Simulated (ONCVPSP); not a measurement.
polonium, ONCV: configuration errors across variants

```
Element                 : polonium
Generator               : ONCVPSP 4.0.1
Type                    : optimised norm-conserving Vanderbilt (ONCV)
Functional              : PBE
Relativity              : scalar-relativistic
Frozen core             : [Xe] 4f14
Valence charge          : 16
Reference configuration : 5d10 6s2 6p4
Partial waves           : 6s: rc 1.85 bohr, ncon 3, nbas 8, qcut 3.3 1/bohr, 1 projector; 6p: rc 2.55 bohr, ncon 5, nbas 8, qcut 2.6 1/bohr, 2 projectors, debl 2 Ha; 5d: rc 1.40 bohr, ncon 3, nbas 8, qcut 13 1/bohr, 3 projectors, debl 2.1 Ha
Local potential         : polynomial inside 1.05 bohr (lpopt 2, dvloc0 2 Ha)
Core correction         : polynomial model core, fcfact 0.45
```

All-electron excitation energies from the reference (eV): (1) 5d10 6s2 6p3 9.210; (2) 5d10 6s2 6p2 26.205; (3) 5d10 6s2 6p1 51.714; (4) 5d10 6s1 6p4 21.365.

A true bound ghost makes a file unfit for plane-wave use even where its test errors are small: the radial tests pick states by their node count and pass the ghost by.

Errors AE − PS in meV (a dash: test not solved or not reliable):

| change | (1) | (2) | (3) | (4) | bound ghosts | GHOST(+) flags above zero |
| --- | --- | --- | --- | --- | --- | --- |
| base | -4.5 | -14 | -32 | -6.3 | s | p |
| p: debl 0.25 | -4.8 | -15 | -33 | -6.0 | s | p |
| p: debl 0.35 | -4.8 | -15 | -33 | -6.0 | s | p |
| p: debl 0.55 | -4.8 | -15 | -33 | -6.2 | s | p |
| p: debl 0.8 | -4.7 | -15 | -33 | -6.4 | s | p |
| p: debl 1.2 | -4.7 | -15 | -33 | -6.5 | s | p |
| p: debl 1.65 | -4.6 | -14 | -32 | -6.4 | s | p |
| p: debl 2.6 | -4.4 | -13 | -31 | -5.9 | s | p |
| p: debl 4.9 | -3.8 | -11 | -27 | -3.9 | s | p |

(1) Give the same row for: p: debl 3.3.

## Answers

(1) -4.2, -13, -30, -5.4; bound ghosts: s; GHOST(+) flags above zero: p.

Timing: 10 timed runs behind this took 5.4 to 5.9 s of wall time each (median 5.5 s), on one thread (processor not recorded).
